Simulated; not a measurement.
## Four-centre ligand exchange

Start structure (CH$_{7}$Al$_{2}$O$_{4}$, doublet), relaxed at PBE0-D4/def2-TZVP:

```tsv
atom	x (Å)	y (Å)	z (Å)
Al1	-0.7966	-1.0268	0.6721
O2	-0.8560	0.7009	0.4559
Al3	0.2678	1.9124	0.3190
O4	0.1185	3.5901	0.2448
O5	1.8751	1.2876	0.2464
C6	-1.6212	-2.0863	-0.7687
H7	1.6421	-0.3534	0.2987
O8	1.1812	-1.2379	0.3336
H9	-0.7211	4.0452	0.2702
H10	2.6569	1.8222	0.1170
H11	-1.2809	-1.7210	-1.7449
H12	-2.7120	-2.0039	-0.7437
H13	-1.3704	-3.1485	-0.6990
H14	1.6166	-1.7804	0.9987
```

The step: CH₅Al₂O₃ ([CH3][Al][O][Al]([OH])[OH]) + H₂O → AlH₃O₃ ([OH][Al]([OH])[OH]) + CH₄AlO ([CH3][Al][OH]); bonds formed: O2–H7; dative contacts that become bonds: Al1–O8; bonds broken: H7–O8. Computed with an electronic-structure code (basis: def2-TZVPP and def2-QZVPP); correlated methods freeze the cores; orbitals are unrestricted. Extrapolation: Hartree–Fock as exp(−7.88 √X), correlation as X^−2.97. Energies below are by CCSD(T) at an estimated basis limit (MP2 extrapolated from triple and quadruple zeta, plus CCSD(T) − MP2 in triple zeta).

(1) What are the electronic barrier and the energy of the step, from the start structure to the end structure? (An estimate is asked for; the value comes from the calculation.)

The T1 diagnostic stays at or below 0.014. ⟨S²⟩ of the unrestricted Hartree–Fock references: 0.75 (a pure state has 0.75).

## Answers

(1) The calculation gives: Barrier 16.42 kcal/mol; step energy -3.11 kcal/mol (downhill); reverse barrier, their difference, 19.53 kcal/mol. Barrier and step energy count from the start structure, the reverse barrier from the end structure.

The saddle point: One imaginary mode of 976i cm⁻¹.
```
  pair  start (Å)  saddle (Å)  end (Å)
Al1–O8       2.02        1.88     1.70
 O2–H7       2.72        1.19     0.97
 H7–O8       1.00        1.25     2.82
```

Zero-point energy (harmonic, PBE0-D4): ZPE is 58.96 kcal/mol at the start and 55.74 kcal/mol at the saddle, so the barrier goes from 16.42 to 13.20 kcal/mol.

Labels in which every atom is bracketed show which atoms are joined, not bond orders.

For scale, one of the runs: CCSD(T)/def2-TZVPP, 337 basis functions, launched by `dft run in.yaml --threads 4 --pin off --events-out ev --progress --plain --max-ram 46080MiB --backend cuda --devices 0, --max-vram 37GiB`. Hardware: 4 CPU threads of an AMD EPYC 7R13 and a share of one NVIDIA H100, shared host. Wall time 43 s; peak host memory 0.91 GiB.
